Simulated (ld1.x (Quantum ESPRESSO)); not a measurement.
**Configuration tests for Np (Z = 93) (ultrasoft)**

- Element: neptunium
- Generator: ld1.x (Quantum ESPRESSO) 7.5
- Type: ultrasoft
- Functional: PBEsol
- Relativity: scalar-relativistic
- Frozen core: [Xe] 4f14 5d10
- Valence charge: 15
- Reference configuration: 5f4 6s2 6p6 6d1 7s1.5 7p0 (charge +0.5)
- Partial waves: 6s (bound): rcut 1.80, rcutus 2.15 bohr; 7s (bound): rcut 1.80, rcutus 2.15 bohr; 6p (bound): rcut 2.30, rcutus 2.60 bohr; 7p (bound, empty): rcut 2.30, rcutus 2.60 bohr; 6d (bound): rcut 2.00, rcutus 2.60 bohr; 6d channel at 0.9 Ry: rcut 2.00, rcutus 2.60 bohr; 5f (bound): rcut 1.20, rcutus 1.55 bohr; 5f channel at 1.15 Ry: rcut 1.20, rcutus 1.55 bohr
- Local potential: all-electron potential smoothed inside 1.30 bohr (lloc = -1)
- Core correction: Bessel-smoothed model core inside 1.45 bohr
- Augmentation charge: built from norm-conserving waves at rcut, not smoothed further

Energies are relative to the spin-unpolarised reference configuration 5f4 6s2 6p6 6d1 7s1.5 7p0; without spin polarisation the order of configurations can differ from experiment. Not all tests gave a result: test run stopped at test 4 of 7 (negative rho).

Its overlap operator is not positive definite in a basis up to 400 Ry (lowest eigenvalue p -0.49), so the file is unfit for use: the generalised eigenproblem breaks down once the basis is large enough, and its test numbers describe a broken file.

```json
{"valence configuration": "5f4 6s2 6p6 6d1 7s2 7p0", "charge": "0", "ΔE all-electron (eV)": "-2.784", "error AE − PS (meV)": "-294"}
{"valence configuration": "5f4 6s2 6p6 6d1 7s1 7p0", "charge": "+1", "ΔE all-electron (eV)": "4.071", "error AE − PS (meV)": "+404"}
{"valence configuration": "5f4 6s2 6p6 6d1 7s0 7p0", "charge": "+2", "ΔE all-electron (eV)": "16.307", "error AE − PS (meV)": "+1620"}
```

These tests converged, but a pseudo level misses the all-electron one widely, so the file describes the atom poorly there or has found another state: 5f4 6s2 6p6 6d1 7s2 7p0: 5f by 1.0 eV.

An occupied level of the Bessel-basis test differs from the generator's by 1.23 Ry, so cutoffs and ghosts were not judged.  The potential misses its own reference levels by up to 0.8 eV.

The run behind this took 3 s (wall time) on one thread (processor not recorded).
